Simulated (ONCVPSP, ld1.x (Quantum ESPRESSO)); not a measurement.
# Hardness and transferability of assorted potentials

Generated with ld1.x 7.5 (TM, RRKJ, ultrasoft, PAW), atompaw 4.2 or ONCVPSP 4.0.1. The cutoff is in Ry: for ld1.x and atompaw files where the sum of valence levels is converged to 10 mRy in a Bessel basis, for ONCV files where the hardest occupied wave has 1 mHa per electron of residual kinetic energy. The error is the largest all-electron minus pseudo excitation energy over each file’s own test configurations (ionisations up to +4, promotions, holes and added fractions of an electron), all of which were solved. The labels leave out finer settings (local radius, basis sizes, second energies), which also bear on the numbers. Spin-polarised tests are not counted. The rows are a selection from randomly drawn settings: files with unsolved tests, undetermined cutoffs or missed reference levels are left out.

A true bound ghost makes a file unfit for plane-wave use even where its test errors are small: the radial tests pick states by their node count and pass the ghost by.

| element | potential | cutoff (Ry) | largest error (meV) | bound ghosts |
| --- | --- | --- | --- | --- |
| He | ONCV, PBEsol, scalar-relativistic, rc 0.70 (s), local s, core correction no, reference 1s2, qcut 7.2, projectors 0 | 539 | +28 | none |
| C | RRKJ, PBE, scalar-relativistic, rc 1.30/1.85/1.45 (spd), local d, core correction yes, reference 2s2 2p1 | 45 | +366 | none |
| Sc | ONCV, PBEsol, scalar-relativistic, rc 1.95/1.60/2.35 (spd), local smoothed, core correction yes, reference 3s2 3p6 3d1 4s1.75, qcut 6.8/7.2/5.7, projectors 3/2/2 | 34 | +271 | none |
| Sn | ONCV, PBE, scalar-relativistic, rc 1.45/1.70/1.20 (spd), local d, core correction yes, reference 4s2 4p6 4d10 5s1 5p3, qcut 9.6/6.7/15.4, projectors 2/2/0 | 90 | -11 | none |
| Sb | ONCV, LDA (Perdew-Wang 92), scalar-relativistic, rc 1.30/1.65/1.65 (spd), local smoothed, core correction yes, reference 4s2 4p6 4d10 5s1 5p4, qcut 10.3/10.3/8.7, projectors 2/3/1 | 76 | -6.0 | none |
| Po | TM, revPBE, scalar-relativistic, rc 1.85/1.75/1.70 (spd), local smoothed, core correction yes, reference 5d10 6s1.75 6p4.25 | 60 | -301 | s, p |

**Question.** Fill in the row for Cr: TM, PBE, scalar-relativistic, rc 0.85/0.85/1.15 (spd), local smoothed, core correction yes, reference 3s2 3p6 3d5 4s0 4p0.

**Answer.** cutoff 160 Ry, largest error +222 meV, bound ghosts: none.

**Question.** Fill in the row for Mg: ONCV, PBE, scalar-relativistic, rc 0.95/1.40/1.10 (spd), local smoothed, core correction yes, reference 2s2 2p6 3s1.5 3p0.5, qcut 16.1/11.2/10, projectors 2/3/2.

**Answer.** cutoff 136 Ry, largest error -1.9 meV, bound ghosts: none.

**Question.** Fill in the row for Cl: ONCV, PBEsol, scalar-relativistic, rc 0.60/0.70/0.60 (spd), local smoothed, core correction yes, reference 2s2 2p6 3s1.75 3p5.25, qcut 26.6/16.2/14.7, projectors 2/2/3.

**Answer.** cutoff 451 Ry, largest error +792 meV, bound ghosts: d.

Cost: 9 timed runs behind this took 1.1 to 6 s of wall time each (median 4.4 s), on one thread (processor not recorded).
